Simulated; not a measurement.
Reaction (formal exchange of groups at a C–C bond): `C=CC[SiH](F)Cl` + `CC(C)C` → `C=CCC(C)C` + `C[SiH](F)Cl`

Gas-phase electronic energies from the program, PBE0-D4/def2-TZVP geometries. CBS: MP2 limit from def2 TZ/QZ plus the TZ coupled-cluster correction, frozen cores. DFT in def2-TZVPP. One conformer a species, not always the lowest.

| level | ΔE (kJ/mol) |
| --- | --- |
| r2SCAN-D4 | -2.8 |
| CCSD/CBS(def2) | -4.0 |

Task: What does CCSD(T)/CBS give? (Best estimate.)

Result: the program gave: -4.3 kJ/mol. The listed levels differ from it by 1.5, 0.3 kJ/mol.

Largest T1 diagnostic among the species: 0.011.

CCSD(T)/CBS has its own doubt, a few kJ/mol and more with outer-core shells, so smaller differences from it don't rank the levels.

Wall-clock times of runs on species here: PBE0-D4/def2-TZVP vibrational analysis (2 runs), 83 s to 1.7 min each. They ran on 2 to 4 threads of Intel Xeon 6975P-C (where recorded). Some shared hosts; development build.
